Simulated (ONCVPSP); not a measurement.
PW91 ONCV dataset for platinum, scalar-relativistic all-electron reference.

Input for ONCVPSP 4.0.1:

```
# ATOM AND REFERENCE CONFIGURATION
# atsym  z   nc   nv     iexc    psfile
  Pt 78.00   10    3  -109134      upf
#
#   n    l    f
    1    0    2.00
    2    0    2.00
    2    1    6.00
    3    0    2.00
    3    1    6.00
    3    2   10.00
    4    0    2.00
    4    1    6.00
    4    2   10.00
    4    3   14.00
    5    0    2.00
    5    1    6.00
    5    2    9.00
#
# PSEUDOPOTENTIAL AND OPTIMIZATION
# lmax
    2
#
#   l,   rc,      ep,       ncon, nbas, qcut
    0    1.35    0.00    4    8   10.40
    1    1.15    0.00    3    6    8.10
    2    1.85    0.00    3    8    7.30
#
# LOCAL POTENTIAL
# lloc, lpopt,  rc(5),   dvloc0
    4    5    0.95    0.00
#
# VANDERBILT-KLEINMAN-BYLANDER PROJECTORs
# l, nproj, debl
    0    2    1.90
    1    2    2.30
    2    2    0.40
#
# MODEL CORE CHARGE
# icmod, fcfact, rcfact
    0    0.00    0.00
#
# LOG DERIVATIVE ANALYSIS
# epsh1, epsh2, depsh
   -6.00    5.00    0.04
#
# OUTPUT GRID
# rlmax, drl
    6.00    0.01
#
# TEST CONFIGURATIONS
# ncnf
    4
# nvcnf
#   n    l    f
    4
    5    0    2.00
    5    1    6.00
    5    2    9.00
    6    0    1.00
#
    3
    5    0    2.00
    5    1    6.00
    5    2    8.00
#
    3
    5    0    2.00
    5    1    6.00
    5    2    7.00
#
    3
    5    0    2.00
    5    1    6.00
    5    2   10.00
#
```

Command:

```bash
oncvpsp.x < Pt.dat > Pt.out
```

The program printed (shortened: citation, most of the input echo, consistency checks and plot data are left out):

```
ONCVPSP  (Optimized Norm-Conservinng Vanderbilt PSeudopotential)
scalar-relativistic version 4.0.1

#   n    l    f        energy (Ha)
    1    0    2.00    -2.8831281E+03
    2    0    2.00    -5.0673364E+02
    2    1    6.00    -4.3915146E+02
    3    0    2.00    -1.1925849E+02
    3    1    6.00    -9.9582012E+01
    3    2   10.00    -7.8258922E+01
    4    0    2.00    -2.5862811E+01
    4    1    6.00    -1.9411176E+01
    4    2   10.00    -1.1580586E+01
    4    3   14.00    -2.8807512E+00
    5    0    2.00    -4.0489398E+00
    5    1    6.00    -2.3664810E+00
    5    2    9.00    -5.2839918E-01

Reference configufation results
  iterations    27
  all-electron total energy (Ha)   -1.84149391D+04

Begin loop to  construct optimized pseudo wave functions
and semi-local pseudopoentials for all angular momenta

WARNING wellstate: negative energy specified for n= 6 l=  0
WARNING scattering state with energy  0.25000000
WARNING will be used for the first projector

   Wellstate for l =  0  n =  7
     eigenvalue =   0.2500
     asymptotic potential =   0.7500
     half-point radius =  4.9594

Calculating optimized projector #   1

 for l=   0

    Fraction of norm inside rc  0.897320
    Optimizing pswf for qcut=  10.40 a_B^-1,  ecut=  54.07 Ha
    Residual kinetic energy error=  2.11D-07 Ha
 ERROR pspot:  first pseudo wave function has node,          program will stop
 ERROR pspot: try changing psp parameters for this l
```

The run stopped because the optimised pseudo-wave of the first projector has a node, so the radial equation cannot be inverted for a potential.

The run took about 0.19 s on one core of a shared server CPU.
